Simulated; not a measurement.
I, configuration [Kr] 4d10 5s2 5p5. All-electron calculation, Dirac Kohn-Sham, LDA (Slater exchange, Perdew-Wang correlation), spin-unpolarised, spherical densities, point nucleus; open shells are shared between the two j in proportion to 2j + 1. Program: a radial shooting solver on a logarithmic mesh with Libxc functionals.

Normalised radial functions P(r) = r R(r) (large component), r in bohr:

r	4p3/2	5p3/2
0.001114	0.0011	0.0003
0.001307	0.0014	0.0004
0.001533	0.0020	0.0006
0.001814	0.0027	0.0008
0.002129	0.0037	0.0011
0.002498	0.0050	0.0015
0.002932	0.0067	0.0020
0.00344	0.0091	0.0027
0.004037	0.0122	0.0037
0.004776	0.0166	0.0050
0.005604	0.0223	0.0068
0.006577	0.0297	0.0090
0.007718	0.0394	0.0120
0.009057	0.0521	0.0158
0.01063	0.0683	0.0207
0.01257	0.0902	0.0273
0.01475	0.1163	0.0353
0.01731	0.1485	0.0450
0.02032	0.1873	0.0567
0.02384	0.2326	0.0705
0.02798	0.2837	0.0859
0.03284	0.3385	0.1025
0.03884	0.3958	0.1198
0.04558	0.4439	0.1342
0.05349	0.4766	0.1439
0.06277	0.4830	0.1455
0.07367	0.4506	0.1353
0.08645	0.3683	0.1098
0.1023	0.2209	0.0644
0.12	0.0252	0.0046
0.1408	-0.2073	-0.0660
0.1653	-0.4430	-0.1368
0.1939	-0.6337	-0.1924
0.2276	-0.7246	-0.2156
0.2692	-0.6621	-0.1895
0.3159	-0.4315	-0.1110
0.3708	-0.0557	0.0105
0.4351	0.3989	0.1498
0.5106	0.8350	0.2699
0.5992	1.1534	0.3318
0.7088	1.2892	0.3040
0.8318	1.2211	0.1843
0.9761	1.0100	-0.0059
1.145	0.7342	-0.2284
1.344	0.4685	-0.4393
1.577	0.2608	-0.6008
1.851	0.1252	-0.6898
2.19	0.0485	-0.6993
2.57	0.0163	-0.6398
3.016	0.0044	-0.5353
3.539	0.0009	-0.4106
4.153	0.0002	-0.2878
4.873	0.0000	-0.1830
5.765	0.0000	-0.1012
6.765	0.0000	-0.0508
7.939	0.0000	-0.0222
9.316	0.0000	-0.0083
10.93	0.0000	-0.0026
12.83	0.0000	-0.0007
15.18	0.0000	-0.0001
17.81	0.0000	0.0000
20.9	0.0000	0.0000
24.53	0.0000	0.0000

4p3/2: eigenvalue -123.85 eV, 2 radial nodes at r = 0.122, 0.378 bohr, <r> = 0.802 bohr, 90 % of the charge inside 1.17 bohr. 5p3/2: eigenvalue -6.920 eV, 3 radial nodes at r = 0.121, 0.366, 0.972 bohr, <r> = 2.51 bohr, 90 % of the charge inside 3.81 bohr.

Time and hardware: the calculation behind this took 0.18 s of wall time on one thread (processor not recorded).
